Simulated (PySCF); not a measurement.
Several species in one continuum solvent.

Level: CAM-B3LYP/def2-SVPD in PySCF, non-relativistic, each on one gas-phase PBE0-D3(BJ)/def2-SVP geometry that isn't relaxed in the solvent. The solvent is an IEF-PCM continuum (cavity from Bondi-type radii × 1.2). Only the electrostatic response of the medium enters.

Problem. Order them by E(solvent) − E(gas) in acetonitrile (ε = 35.69), most negative first (kcal/mol).
A. `c1ccc2occc2c1` (benzofuran)
B. `[F:1][CH:2]([F:3])[C:4]1=[CH:5][CH:6]=[CH:7][C:8]12[CH2:9][CH2:10]2` with F1–C2–C4–C5 119°
C. `[F:1][CH:2]([F:3])[CH2:4][c:5]1[cH:6][cH:7][cH:8][cH:9][cH:10]1` with F1–C2–C4–C5 66°, C2–C4–C5–C6 106° (PhCH2CHF2)

Solution. C (-5.1), B (-4.6), A (-3.7).

```tsv
SMILES	charge	ΔE (kcal/mol)	polarisation term (kcal/mol)	HOMO shift (eV)	dipole gas (D)	dipole solvent (D)	atoms	lowest singlet, gas (eV)	lowest singlet, solvent (eV)
FC(F)Cc1ccccc1	0	-5.1	-5.8	+0.13	2.23	2.68	18	5.42	5.43
FC(F)C1=CC=CC12CC2	0	-4.6	-5.3	+0.06	1.78	2.21	18	4.86	4.83
c1ccc2occc2c1	0	-3.7	-4.2	-0.02	0.74	1.01	15	5.14	5.14
```

The polarisation term is half the interaction of the solute with the induced surface charges. Singlets are vertical TDDFT energies (frozen core, non-equilibrium response), the lowest in each medium.

Time and hardware: 6 timed runs behind this (TDDFT CAM-B3LYP/def2-SVPD; inputs of 15 to 18 atoms) needed 38 s to 4.7 min of wall time each (median 2.3 min), on one thread of Arm Neoverse N1 or Intel Xeon at 2.6 GHz (where recorded). Some hosts were shared with other jobs.
